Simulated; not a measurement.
Steps of a relaxation of C₂H₆FGeN, SMILES `C=N[CH](F)[GeH3]` with RKS PBE0-D4/def2-TZVP.

```sh
$ dft run in.yaml --threads 4 --pin off --events-out ev --progress --plain --max-ram 10444MiB
```

```yaml
crystal:
  periodic: [false, false, false]
  atoms:
    - {symbol: C, position_ang: [-1.841419, -0.146006, 0.674973]}
    - {symbol: N, position_ang: [-0.650939, -0.383004, 1.073525]}
    - {symbol: C, position_ang: [0.345957, -0.814700, 0.161870]}
    - {symbol: F, position_ang: [1.328151, -1.534155, 0.837018]}
    - {symbol: Ge, position_ang: [1.261157, 0.793566, -0.626808]}
    - {symbol: H, position_ang: [-2.590263, 0.225416, 1.401208]}
    - {symbol: H, position_ang: [-2.189276, -0.279204, -0.380312]}
    - {symbol: H, position_ang: [-0.042837, -1.471977, -0.656198]}
    - {symbol: H, position_ang: [1.823040, 1.655623, 0.526013]}
    - {symbol: H, position_ang: [2.408975, 0.303381, -1.544215]}
    - {symbol: H, position_ang: [0.212953, 1.594060, -1.446375]}
basis:
  gaussian: {orbitals: def2-TZVP}
hamiltonian: {xc: pbe0, dispersion: d4}
relax: {f_tol: 0.005, max_steps: 150}
```

Positions (Å) and forces (eV/Å) along the path, 11 of 15 steps:

```xyz
11
step=1 energy=-62884.1295 eV
C    -1.841   -0.146    0.675    0.553   -0.110    0.034
N    -0.651   -0.383    1.074   -0.923    0.028   -0.308
C     0.346   -0.815    0.162   -0.079   -0.023   -0.415
F     1.328   -1.534    0.837   -0.439    0.159   -0.130
Ge    1.261    0.794   -0.627    0.049    0.014   -0.010
H    -2.590    0.225    1.401    0.496   -0.216   -0.378
H    -2.189   -0.279   -0.380    0.256    0.042    0.611
H    -0.043   -1.472   -0.656    0.213    0.290    0.519
H     1.823    1.656    0.526   -0.102   -0.120   -0.166
H     2.409    0.303   -1.544   -0.178    0.077    0.114
H     0.213    1.594   -1.446    0.154   -0.141    0.129
11
step=3 energy=-62884.1747 eV
C    -1.820   -0.155    0.671   -0.035    0.210   -0.099
N    -0.650   -0.378    1.077    0.009   -0.157    0.082
C     0.339   -0.799    0.159    0.104    0.019    0.006
F     1.291   -1.541    0.837   -0.018    0.014   -0.025
Ge    1.256    0.790   -0.626    0.004   -0.019   -0.002
H    -2.565    0.196    1.381   -0.033   -0.005    0.020
H    -2.132   -0.251   -0.378   -0.026   -0.098    0.035
H    -0.054   -1.449   -0.635   -0.016    0.011   -0.004
H     1.804    1.653    0.514    0.007    0.015    0.013
H     2.387    0.306   -1.542    0.018    0.000   -0.015
H     0.210    1.571   -1.437   -0.013    0.009   -0.011
11
step=4 energy=-62884.1773 eV
C    -1.819   -0.144    0.669   -0.052   -0.051   -0.039
N    -0.650   -0.377    1.077    0.007    0.002    0.044
C     0.339   -0.798    0.158    0.066   -0.022    0.000
F     1.289   -1.544    0.834   -0.023    0.018   -0.021
Ge    1.260    0.791   -0.625    0.000   -0.006    0.003
H    -2.566    0.202    1.381   -0.002    0.033   -0.001
H    -2.142   -0.278   -0.372    0.011    0.011    0.024
H    -0.056   -1.443   -0.638   -0.013    0.005   -0.004
H     1.808    1.654    0.515    0.003    0.008    0.005
H     2.391    0.308   -1.542    0.008   -0.001   -0.006
H     0.213    1.573   -1.437   -0.006    0.003   -0.005
11
step=5 energy=-62884.1775 eV
C    -1.817   -0.144    0.670   -0.017   -0.050   -0.025
N    -0.649   -0.377    1.080   -0.009   -0.001    0.008
C     0.340   -0.799    0.158    0.027    0.001    0.016
F     1.287   -1.549    0.830   -0.006    0.002   -0.010
Ge    1.260    0.791   -0.623    0.003   -0.004   -0.003
H    -2.565    0.204    1.379   -0.004    0.034    0.013
H    -2.137   -0.279   -0.372    0.006    0.006    0.012
H    -0.061   -1.440   -0.639   -0.004    0.002   -0.006
H     1.804    1.659    0.515    0.005    0.003    0.007
H     2.392    0.309   -1.540    0.010   -0.001   -0.003
H     0.212    1.569   -1.437   -0.011    0.007   -0.009
11
step=6 energy=-62884.1777 eV
C    -1.818   -0.148    0.672    0.007    0.003   -0.006
N    -0.649   -0.379    1.082   -0.004    0.025   -0.013
C     0.340   -0.799    0.158   -0.011   -0.019    0.006
F     1.287   -1.551    0.827    0.000   -0.002   -0.003
Ge    1.260    0.791   -0.623    0.000    0.002    0.007
H    -2.563    0.214    1.378    0.007   -0.012    0.002
H    -2.139   -0.286   -0.370    0.003   -0.001    0.008
H    -0.063   -1.438   -0.641    0.003    0.004    0.000
H     1.803    1.659    0.516   -0.002    0.002    0.000
H     2.396    0.312   -1.538   -0.004   -0.002    0.001
H     0.212    1.567   -1.439    0.001    0.001   -0.001
11
step=7 energy=-62884.1778 eV
C    -1.818   -0.147    0.671   -0.002   -0.003   -0.001
N    -0.648   -0.378    1.081    0.004    0.008   -0.006
C     0.340   -0.799    0.158   -0.007   -0.001    0.007
F     1.287   -1.552    0.826   -0.001   -0.003   -0.001
Ge    1.259    0.792   -0.623    0.002    0.000    0.001
H    -2.563    0.213    1.378    0.003   -0.002    0.002
H    -2.138   -0.286   -0.370    0.000   -0.002    0.000
H    -0.063   -1.438   -0.641    0.001    0.001   -0.002
H     1.802    1.660    0.516    0.000    0.000    0.000
H     2.395    0.310   -1.537    0.001    0.001    0.000
H     0.212    1.568   -1.440    0.000    0.000    0.000
11
step=8 energy=-62884.1778 eV
C    -1.818   -0.147    0.672   -0.004   -0.005    0.003
N    -0.648   -0.376    1.081    0.007    0.003   -0.003
C     0.340   -0.799    0.158   -0.004    0.006    0.004
F     1.286   -1.552    0.825    0.000   -0.004    0.002
Ge    1.260    0.792   -0.623    0.002    0.001   -0.001
H    -2.562    0.213    1.378    0.000    0.002    0.002
H    -2.139   -0.289   -0.369   -0.001   -0.002   -0.003
H    -0.064   -1.437   -0.642    0.000    0.000   -0.003
H     1.802    1.661    0.516    0.000   -0.001    0.000
H     2.396    0.310   -1.536    0.001    0.000    0.000
H     0.213    1.568   -1.440    0.000    0.000    0.000
11
step=9 energy=-62884.1779 eV
C    -1.818   -0.148    0.673    0.001   -0.006    0.012
N    -0.646   -0.372    1.080    0.004   -0.005    0.000
C     0.339   -0.798    0.156    0.000    0.014   -0.004
F     1.283   -1.554    0.823    0.001   -0.004    0.004
Ge    1.262    0.792   -0.623    0.001    0.000   -0.002
H    -2.561    0.214    1.380   -0.005    0.005   -0.001
H    -2.143   -0.298   -0.365   -0.003   -0.001   -0.006
H    -0.067   -1.434   -0.644   -0.002   -0.002   -0.002
H     1.800    1.662    0.517    0.001   -0.001    0.000
H     2.400    0.311   -1.533    0.001    0.001    0.001
H     0.217    1.568   -1.443    0.001   -0.001    0.000
11
step=11 energy=-62884.1779 eV
C    -1.819   -0.150    0.674    0.004   -0.003    0.005
N    -0.646   -0.370    1.080   -0.003    0.000    0.000
C     0.338   -0.797    0.155    0.000    0.003   -0.003
F     1.281   -1.555    0.821    0.001    0.000    0.000
Ge    1.263    0.793   -0.623    0.001   -0.002    0.000
H    -2.561    0.215    1.381   -0.003    0.001   -0.001
H    -2.145   -0.303   -0.363   -0.001   -0.001    0.000
H    -0.069   -1.431   -0.645    0.000    0.001   -0.001
H     1.801    1.663    0.517    0.000    0.000    0.000
H     2.403    0.311   -1.532    0.000    0.000    0.000
H     0.219    1.568   -1.445    0.001    0.001    0.000
11
step=13 energy=-62884.0286 eV rejected
C    -1.791   -0.146    0.686   -3.960    0.559   -1.266
N    -0.666   -0.354    1.072    4.435   -0.926    0.830
C     0.338   -0.798    0.125    0.110    0.630    1.647
F     1.281   -1.552    0.824   -0.342    0.183   -0.342
Ge    1.267    0.795   -0.619   -0.013    0.000   -0.133
H    -2.569    0.198    1.360   -0.021    0.148    0.326
H    -2.147   -0.312   -0.332    0.019   -0.050   -0.448
H    -0.078   -1.423   -0.640   -0.272   -0.549   -0.618
H     1.803    1.664    0.523   -0.020   -0.041   -0.006
H     2.399    0.303   -1.529    0.044    0.026   -0.007
H     0.227    1.568   -1.449    0.019    0.021    0.015
11
step=15 energy=-62884.1779 eV
C    -1.822   -0.154    0.676    0.001    0.001    0.000
N    -0.646   -0.363    1.079    0.001    0.002   -0.001
C     0.337   -0.792    0.154    0.000    0.000    0.001
F     1.278   -1.553    0.820    0.001   -0.002    0.001
Ge    1.266    0.794   -0.624    0.000    0.000   -0.001
H    -2.565    0.214    1.381   -0.001   -0.001    0.001
H    -2.150   -0.320   -0.359    0.000    0.000   -0.001
H    -0.072   -1.426   -0.646   -0.001    0.000    0.000
H     1.809    1.661    0.517    0.000    0.000    0.000
H     2.404    0.307   -1.532    0.000    0.000    0.000
H     0.227    1.575   -1.446    0.000    0.000    0.000
```

It took 31 s on 4 threads of an Intel Xeon 6975P-C on a shared host, with 0.63 GiB of host memory at the peak.
